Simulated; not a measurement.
Program: an electronic-structure code.

Input:

```yaml
crystal:
  periodic: [false, false, false]
  atoms:
    - { symbol: Hf, position_ang: [0.370224, -0.188488, 0.049064] }
    - { symbol: "N", position_ang: [0.715859, -0.137896, 2.07517] }
    - { symbol: H, position_ang: [-0.038331, -0.157739, 2.773999] }
    - { symbol: H, position_ang: [1.606898, -0.047094, 2.574875] }
    - { symbol: "N", position_ang: [2.127613, 0.232141, -0.933399] }
    - { symbol: H, position_ang: [2.834715, -0.469731, -1.183244] }
    - { symbol: H, position_ang: [2.416118, 1.127081, -1.343843] }
    - { symbol: "N", position_ang: [-1.032316, 1.258413, -0.428039] }
    - { symbol: H, position_ang: [-1.729428, 1.249284, -1.18214] }
    - { symbol: H, position_ang: [-1.116298, 2.163437, 0.051678] }
    - { symbol: "N", position_ang: [-0.248658, -2.063203, -0.541572] }
    - { symbol: H, position_ang: [-0.509794, -2.86669, 0.040409] }
    - { symbol: H, position_ang: [-0.337566, -2.350353, -1.525061] }
    - { symbol: Si, position_ang: [-3.761568, 0.462614, 1.390581] }
    - { symbol: H, position_ang: [-3.973523, 0.001858, -0.023239] }
    - { symbol: H, position_ang: [-5.016358, 0.177084, 2.176018] }
    - { symbol: H, position_ang: [-3.505853, 1.94301, 1.437429] }
    - { symbol: H, position_ang: [-2.627435, -0.289631, 2.031314] }
basis:
  gaussian: { orbitals: def2-SVP }
hamiltonian:
  xc: pbe
neb:
  order_check: false
  images: 1
  f_tol: 0.05
  max_iterations: 8
  climbing: false
  final_atoms:
    - { symbol: Hf, position_ang: [-0.48697632, -0.11001784, -0.12709169] }
    - { symbol: "N", position_ang: [-0.107431, 1.26158227, 1.91724163] }
    - { symbol: H, position_ang: [-0.01798315, 0.68504274, 2.76613404] }
    - { symbol: H, position_ang: [0.70580418, 1.89463171, 1.89438998] }
    - { symbol: "N", position_ang: [1.37727323, -0.77464869, 0.47509084] }
    - { symbol: H, position_ang: [1.88368014, -1.50789329, -0.03552786] }
    - { symbol: H, position_ang: [1.97501546, -0.46459588, 1.24903419] }
    - { symbol: "N", position_ang: [-0.6204896, 1.61890789, -1.23338488] }
    - { symbol: H, position_ang: [-1.52808407, 1.89051984, -1.63868355] }
    - { symbol: H, position_ang: [0.08061154, 2.28858316, -1.56883451] }
    - { symbol: "N", position_ang: [-0.97712279, -1.61711811, -1.43300981] }
    - { symbol: H, position_ang: [-1.04847438, -2.61067213, -1.1761163] }
    - { symbol: H, position_ang: [-1.31858943, -1.53016658, -2.3979478] }
    - { symbol: Si, position_ang: [-2.78886117, -0.61760292, 1.41365198] }
    - { symbol: H, position_ang: [-4.08593126, -0.28776948, 0.68700958] }
    - { symbol: H, position_ang: [-2.98417869, -2.06535153, 1.83740114] }
    - { symbol: H, position_ang: [-2.94641565, 0.1405715, 2.73407146] }
    - { symbol: H, position_ang: [-0.93754805, 1.85009433, 2.07657158] }
  initial_path:
    images:
      - { positions_ang: [[0.370224, -0.188488, 0.049064], [0.715859, -0.137896, 2.07517], [-0.038331, -0.157739, 2.773999], [1.606898, -0.047094, 2.574875], [2.127613, 0.232141, -0.933399], [2.834715, -0.469731, -1.183244], [2.416118, 1.127081, -1.343843], [-1.032316, 1.258413, -0.428039], [-1.729428, 1.249284, -1.18214], [-1.116298, 2.163437, 0.051678], [-0.248658, -2.063203, -0.541572], [-0.509794, -2.86669, 0.040409], [-0.337566, -2.350353, -1.525061], [-3.761568, 0.462614, 1.390581], [-3.973523, 0.001858, -0.023239], [-5.016358, 0.177084, 2.176018], [-3.505853, 1.94301, 1.437429], [-2.627435, -0.289631, 2.031314]] }
      - { positions_ang: [[-0.00689311, 0.02281352, -0.01208093], [0.03328549, 0.03268071, 2.54758474], [-0.82620806, -0.26430342, 3.09229012], [0.9094155, 0.33375048, 3.06274093], [2.06424426, 0.08619446, -0.78083164], [2.58861512, -0.81619861, -0.96630758], [2.53330342, 1.0189884, -0.96411269], [-1.11609112, 1.78937936, -0.73747606], [-2.13822833, 1.70070517, -1.00382686], [-0.62633383, 2.72587397, -0.81938299], [-1.00128321, -1.81557267, -0.72538154], [-1.50571281, -2.44594899, -0.03854522], [-0.97413413, -2.06748903, -1.75467108], [-2.75253206, -0.05259861, 0.94902743], [-3.5267589, -0.98913711, 0.13958279], [-2.76922739, -0.48617769, 2.34304269], [-3.3412405, 1.27960375, 0.84731898], [-1.36992134, -0.00846669, 2.26102892]] }
      - { positions_ang: [[-0.48697632, -0.11001784, -0.12709169], [-0.107431, 1.26158227, 1.91724163], [-0.01798315, 0.68504274, 2.76613404], [0.70580418, 1.89463171, 1.89438998], [1.37727323, -0.77464869, 0.47509084], [1.88368014, -1.50789329, -0.03552786], [1.97501546, -0.46459588, 1.24903419], [-0.6204896, 1.61890789, -1.23338488], [-1.52808407, 1.89051984, -1.63868355], [0.08061154, 2.28858316, -1.56883451], [-0.97712279, -1.61711811, -1.43300981], [-1.04847438, -2.61067213, -1.1761163], [-1.31858943, -1.53016658, -2.3979478], [-2.78886117, -0.61760292, 1.41365198], [-4.08593126, -0.28776948, 0.68700958], [-2.98417869, -2.06535153, 1.83740114], [-2.94641565, 0.1405715, 2.73407146], [-0.93754805, 1.85009433, 2.07657158]] }
  spring: -5.0
```

Launched with:

```bash
$ dft run input.yaml --threads 4 --pin off --max-ram 5120MiB --backend cpu --events-out ev --progress --plain --runs-dir out
```

**Question.** What does the program answer?

**Answer.** The program refused the input.

```
Error: invalid value for `neb.spring`: must be finite and > 0; got -5 eV/Å²
```

Timing: the PBE/def2-SVP path search behind this (18 atoms in its input) lasted 0.02 s of wall time on 4 threads of AMD EPYC 9R45 (Zen 5). The host was shared with other jobs. The program was a development build.
